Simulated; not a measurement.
All-electron atom: the francium ion Fr+ in [Hg] 6p4 7s2 (not the ground configuration).

All-electron calculation, scalar-relativistic Kohn-Sham, PBE, spin-unpolarised, spherical densities, finite nucleus; Fermi nuclear charge, rms radius 5.6951 fm. Program: a radial shooting solver on a logarithmic mesh with Libxc functionals.

Energy parts (hartree):
total: -24247.2911
kinetic: 27891.3129
electron-nucleus: -60842.3205
Hartree: 9130.9218
exchange-correlation: -427.2052

Orbitals (lengths in bohr, moments of r in powers of bohr):
orbital	occ.	eigenvalue (hartree)	<r^2>	<1/r>
1s	2	-3723.554	0.0003057	111.3
2s	2	-681.6847	0.004600	26.21
2p	6	-576.6047	0.004005	22.50
3s	2	-168.5507	0.02949	9.697
3p	6	-138.9182	0.03102	8.639
3d	10	-110.9101	0.02575	8.065
4s	2	-41.16832	0.1384	4.207
4p	6	-31.46411	0.1597	3.747
4d	10	-20.92776	0.1764	3.380
4f	14	-9.49084	0.1863	3.019
5s	2	-8.65312	0.6287	1.841
5p	6	-5.78650	0.8060	1.589
5d	10	-2.62417	1.210	1.275
6s	2	-1.50332	3.299	0.7571
6p	4	-0.86214	5.063	0.6033
6d	0	-0.27739	13.41	0.3691
7s	2	-0.32125	19.43	0.3005
7p	0	-0.19696	31.90	0.2344

The highest occupied level is 7s at -8.742 eV. The density falls to 0.001 e/bohr^3 at r = 5.31 bohr. Summed over all electrons, <r^2> = 90.05 bohr^2, which gives a Langevin (diamagnetic) susceptibility term of -71.3 x 10^-6 cm^3/mol. The electron density at the nucleus is 4.459e+06 e/bohr^3 (large components only).

Time and hardware: the run behind this needed 0.18 s on one thread (processor not recorded).
